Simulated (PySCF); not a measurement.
Someone meant to run CASSCF(4,6)/STO-3G (PySCF) on BClFI (SMILES FB(Cl)I), singlet, geometry from GFN2-xTB (all electrons, no relativity).

Here is a job for PySCF.
```python
from pyscf import gto, scf, mcscf
import numpy

mol = gto.Mole()
mol.atom = '''
    B     0.444135   -0.627423    0.764576
    Cl    2.097846   -0.970903    0.545197
    F    -0.171625   -1.127268    1.812190
    I    -0.685650    0.562035   -0.554735
'''
mol.basis = 'sto-3g'
mol.charge = 0
mol.spin = 0
mol.verbose = 4
mol.build()

mf = scf.RHF(mol)
mf.kernel()
mc = mcscf.CASSCF(mf, 6, 4)
mc.fix_spin_(ss=0.0)
mc.max_cycle_macro = 1
mc.kernel()
occ = numpy.linalg.eigvalsh(mc.fcisolver.make_rdm1(mc.ci, mc.ncas, mc.nelecas))[::-1]
ss = mc.fcisolver.spin_square(mc.ci, mc.ncas, mc.nelecas)[0]
print('natural occupations', occ.round(4), ' <S^2>', round(ss, 4))
```

It wrote (shortened):

```
CAS (2e+2e, 6o), ncore = 40, nvir = 0
max_cycle_macro = 1
max_cycle_micro = 4
conv_tol = 1e-07
conv_tol_grad = None
orbital rotation max_stepsize = 0.02
orbital rotation threshold for CI restart = 0.01
augmented hessian ah_max_cycle = 30
augmented hessian ah_conv_tol = 1e-12
augmented hessian ah_linear dependence = 1e-14
augmented hessian ah_level shift = 1e-08
augmented hessian ah_start_tol = 2.5
augmented hessian ah_start_cycle = 3
augmented hessian ah_grad_trust_region = 3
kf_trust_region = 3
kf_interval = 4
ci_response_space = 4
ci_grad_trust_region = 3
with_dep4 0
natorb = False
canonicalization = True
sorting_mo_energy = False
ao2mo_level = 2
internal_rotation = False
******** <class 'pyscf.fci.addons.SpinPenaltyFCISolver'> ********
max. cycles = 50
conv_tol = 1e-08
davidson only = True
linear dependence = 1e-12
level shift = 0.001
max iter space = 12
nroots = 1
pspace_size = 400
spin = None
CASCI E = -7427.81493443737  S^2 = 0.0000000
Set conv_tol_grad to 0.000316228
macro iter   1 ( 21 JK    4 micro), CASSCF E = -7427.81565153000  dE = -7.17092629e-04  S^2 = 0.0000000
               |grad[o]|=0.0027  |grad[c]|=0.0478  |ddm|=0.0126  |maxRot[o]|=0.138
1-step CASSCF not converged,   1 macro ( 21 JK   4 micro) steps
CASSCF canonicalization
Density matrix diagonal elements [1.99721810e+00 1.99790309e+00 2.07741214e-03 2.48350202e-03
 1.17382171e-04 2.00518363e-04]
CASSCF energy = -7427.81565153000
CASCI E = -7427.81565153000  E(CI) = -3.48153222532073  S^2 = 0.0000000
natural occupations [1.9979e+00 1.9974e+00 2.6000e-03 1.9000e-03 2.0000e-04 0.0000e+00]  <S^2> 0.0
```

Why isn't this the intended calculation, and what should change?

max_cycle_macro is too small. The run doesn't converge: `1-step CASSCF not converged,   1 macro ( 21 JK   4 micro) steps`. Mend: leave the default.
```diff
 mc.fix_spin_(ss=0.0)
-mc.max_cycle_macro = 1
 mc.kernel()
```
The mended run converges to -7427.85026 Eh.
